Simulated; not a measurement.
Values are calculated unless marked as measured or tabulated.
The mean radii <r> (bohr) of the occupied orbitals of an atom or ion are listed with their occupations. Code: a radial shooting solver on a logarithmic mesh with Libxc functionals. Model: scalar-relativistic Kohn-Sham, TASK exchange with Perdew-Wang LDA correlation, spin-polarised, spherical densities, finite nucleus; meta-GGA in the generalised Kohn-Sham scheme; Fermi nuclear charge, rms radius of each element as measured or else 0.836 A^(1/3) + 0.57 fm.

| orbital | occ. | <r> |
|---|---|---|
| 1s down | 1 | 0.01181 |
| 1s up | 1 | 0.01181 |
| 2s up | 1 | 0.04952 |
| 2s down | 1 | 0.04952 |
| 2p up | 3 | 0.04752 |
| 2p down | 3 | 0.04752 |
| 3s up | 1 | 0.1281 |
| 3s down | 1 | 0.1281 |
| 3p up | 3 | 0.1347 |
| 3p down | 3 | 0.1347 |
| 3d up | 5 | 0.1232 |
| 3d down | 5 | 0.1232 |
| 4s up | 1 | 0.2749 |
| 4s down | 1 | 0.2750 |
| 4p up | 3 | 0.3004 |
| 4p down | 3 | 0.3004 |
| 4d up | 5 | 0.3103 |
| 4d down | 5 | 0.3103 |
| 4f up | 7 | 0.2996 |
| 4f down | 7 | 0.2996 |
| 5s up | 1 | 0.5578 |
| 5s down | 1 | 0.5576 |
| 5p up | 3 | 0.6342 |
| 5p down | 3 | 0.6339 |
| 5d up | 5 | 0.7320 |
| 5d down | 5 | 0.7318 |
| 6s up | 1 | 1.234 |
| 6s down | 1 | 1.237 |
| 6p up | 3 | 1.552 |
| 6p down | 3 | 1.559 |
| 5f up | 7 | 1.061 |
| 5f down | 6 | 1.067 |

Name the element and its charge. Open shells, if any, are filled with parallel spins first.

Answer. Z = 101, mendelevium, charge +2: Md2+ in [Rn] 5f13. The 1s radius gives Z: for a bare nucleus <r> = (2 gamma + 1)/(2Z) with gamma = sqrt(1 - (Z/c)^2), 0.01164 bohr for Z = 101, and screening makes it slightly larger (0.01181 here). The occupations add up to 99, and the charge is Z minus that.

Cost: the run behind this took 0.32 s on one thread of Arm Neoverse V2. The host was shared with other jobs, which can slow a run.
